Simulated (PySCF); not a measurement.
Compound: C6H4F3N.
SMILES with atom numbers: `[N:1]#[C:2][C:3]([F:4])=[C:5]1[CH2:6][C:7]([F:8])([F:9])[CH2:10]1` (hydrogens: H11, H12 on C6; H13, H14 on C10)

Computed geometry: GFN2-xTB, gas phase.

Q: List the bond lengths, angles and torsions at this level.

A: 
```
            bond  length (Å)
           N1≡C2       1.145
           C2–C3       1.417
           C3–F4       1.349
           C3=C5       1.331
           C5–C6       1.503
           C6–C7       1.537
    C7–F8, C7–F9       1.353
          C7–C10       1.538
          C5–C10       1.502
  C6–H11, C6–H12       1.089
C10–H13, C10–H14       1.089
```

Bonds in one row agree within 0.01 Å and their mean is given. A selection of angles:
```
    angle  degrees
 N1–C2–C3    179.0
 C2–C3–F4    115.8
 C2–C3–C5    123.4
 F4–C3–C5    120.8
 C3–C5–C6    133.5
C3–C5–C10    133.0
C6–C5–C10     93.5
 C5–C6–C7     87.8
 C6–C7–F8    115.1
C6–C7–C10     90.8
 F8–C7–F9    105.7
F8–C7–C10    115.0
C5–C10–C7     87.8
```

Torsions: C2–C3–C5–C6 180° (antiperiplanar); C3–C5–C6–C7 180° (antiperiplanar); C5–C6–C7–F8 -118° (anticlinal); C6–C7–C10–C5 0° (synperiplanar); C3–C5–C10–C7 180° (antiperiplanar).

All 3 C–F bonds measure 1.349 to 1.353 Å. The 6 C–C bonds span 1.331 Å (C3=C5, drawn double) to 1.538 Å (C7–C10, drawn single), a spread of 0.207 Å. The 4-membered ring C5–C6–C7–C10 has internal angles of 87.8° to 93.5°; it is planar, 0.00 Å rms from its mean plane, widest ring torsion 0°.

Point group: Cs (tolerance 0.08 Å). Stationary, but not proved a minimum.

Cost: the PBE0/pcSseg-1 NMR shielding run behind this (14 atoms in its input) needed 38 s on one thread of Intel Xeon Platinum 8488C, with a peak memory of 0.92 GiB. The host was shared with other jobs.
